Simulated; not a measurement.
Results of a calculation; reference values are marked as such.
Species: Hs9+. Configuration: [Rn] 5f13. Code: a radial shooting solver on a logarithmic mesh with Libxc functionals. Model: Dirac Kohn-Sham, PBEsol, spin-unpolarised, spherical densities, finite nucleus; open shells are shared between the two j in proportion to 2j + 1; Fermi nuclear charge, rms radius 5.97 fm (estimated from 0.836 A^(1/3) + 0.57 fm).

Normalised radial functions P(r) = r R(r) (large component), r in bohr:

r	6p1/2
0.0007179	0.0273
0.0009576	0.0341
0.001267	0.0423
0.00169	0.0531
0.002254	0.0670
0.003006	0.0848
0.004009	0.1075
0.005305	0.1349
0.007075	0.1683
0.009437	0.2045
0.01259	0.2368
0.01679	0.2516
0.02221	0.2290
0.02963	0.1437
0.03951	-0.0147
0.0527	-0.2111
0.07029	-0.3379
0.093	-0.2556
0.124	0.0789
0.1654	0.4263
0.2207	0.3605
0.2943	-0.2055
0.3925	-0.6612
0.5194	-0.3387
0.6927	0.5678
0.9239	1.1574
1.232	1.0062
1.644	0.4951
2.175	0.1402
2.9	0.0187
3.869	0.0010

6p1/2: eigenvalue -195.59 eV, 4 radial nodes at r = 0.0386, 0.117, 0.269, 0.583 bohr, <r> = 1.07 bohr, 90 % of the charge inside 1.50 bohr.

The run behind this took 0.14 s of wall time on one thread (processor not recorded).
